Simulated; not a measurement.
Task: Charge is removed step by step from the 3s down level of Pm+, starting from [Ne] 3s(up 1, down 1) 3p6 3d10 4s2 4p6 4d10 4f5 5s2 5p6 6s1. Code: a radial shooting solver on a logarithmic mesh with Libxc functionals. Model: scalar-relativistic Kohn-Sham, BLYP, spin-polarised, spherical densities, finite nucleus; open shells are filled with parallel spins first (spin-orbit coupling, left out, can overturn this in heavy ions); Fermi nuclear charge, rms radius 4.962 fm. At the starting occupation the eigenvalue is -1600.3 eV. Estimate the energy to remove one whole electron from this level, the eigenvalue at the end, and how far E(n) bends from a straight line.

Result: Delta-SCF 1620.4 eV; final eigenvalue -1644.0 eV; the deviation from the straight line is -5.480 eV at 0.5 electron removed, the largest on the grid computed. Slater's transition state (half an electron removed) gives 1621.7 eV. Integrating minus the eigenvalue over the occupation (Janak's theorem) gives 1621.8 eV. In this scalar-relativistic scheme the density is built from large components alone, so the theorem holds only approximately. The mean slope of the eigenvalue, de/dn, is 43.7 eV per electron.

Run times: 9 timed runs behind this took 0.2 to 0.22 s of wall time each (median 0.21 s), on one thread (processor not recorded).
